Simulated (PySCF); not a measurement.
Unknown compound

Molecular formula: C11H12. Simulated spectra:

1H NMR (400 MHz, computed): δ 6.37 (m, 1H), 6.29 (m, 1H), 6.27 (m, 1H), 6.01 (m, 1H), 5.82 (m, 1H), 2.80 (sept, 1H), 1.27 (d, 6H).

13C{1H} NMR (computed): δ 136.0 (CH2), 131.4 (CH), 128.7 (CH), 125.2 (CH), 116.1 (C), 105.6 (C), 100.8 (C), 87.4 (C), 25.3 (CH3, 2C), 24.7 (CH).

PySCF 2.14.0 with density-fitted response routines calculation with σ from GIAO-PBE0/pcSseg-1 and GFN2-xTB geometry; in vacuum, a single conformation, relativity neglected, fast rotation and ring inversion assumed for equivalent nuclei.

δ = σ(ref) − σ, references computed at the same level: 1H (σ = 31.72 ppm) and 13C (σ = 186.93 ppm) vs TMS.

Question: Propose a structure and justify it.

Answer: 
The formula gives 6 degrees of unsaturation (no ring in the answer). 10 carbon signals for 11 carbons: some carbons are equivalent by symmetry or fast rotation. Carbon types of the structure: 4 × C, 4 × CH, 1 × CH2, 2 × CH3, which accounts for all hydrogens. δC 136.0: terminal =CH2 carbon; as expected for a trigonal carbon in a double bond. δC 131.4, 128.7, 125.2: alkene CH; the olefinic region. δC 116.1, 105.6, 100.8, 87.4: alkyne carbon. δC 25.3: methyl carbon; saturated and bonded to C and H only. δC 24.7: propargylic sp3 CH; a saturated carbon with 3 carbon neighbours and no heteroatom attached. δH 6.37, 6.29, 6.27: hydrogen on an alkene CH; attached to an sp2 carbon and in the plane of the double bond. δH 6.01, 5.82: hydrogen on a terminal =CH2 carbon; attached to an sp2 carbon and in the plane of the double bond.

These data were computed for SMILES C(=C\C#CC=C)/C#CC(C)C.

The shifts were computed for this structure.

Shifts are as computed. Against solution values, carbons near 30 ppm lie about +3 ppm off and those near 130 ppm about +5 ppm. Of 1211 compounds with measured shifts, 218 miss one by over three times the rms of a fit or turn the order of signals round; such compounds aren't used in these exercises. No couplings were computed; multiplicities are counted from neighbouring protons, with m where these are inequivalent, close in shift, in a saturated or five-membered ring or joined by F or P, and br s for small geminal =CH2 splittings.

Run time: the PBE0/pcSseg-1 NMR shielding run behind this (23 atoms in its input) took 55 s (wall time) on one thread (processor not recorded).
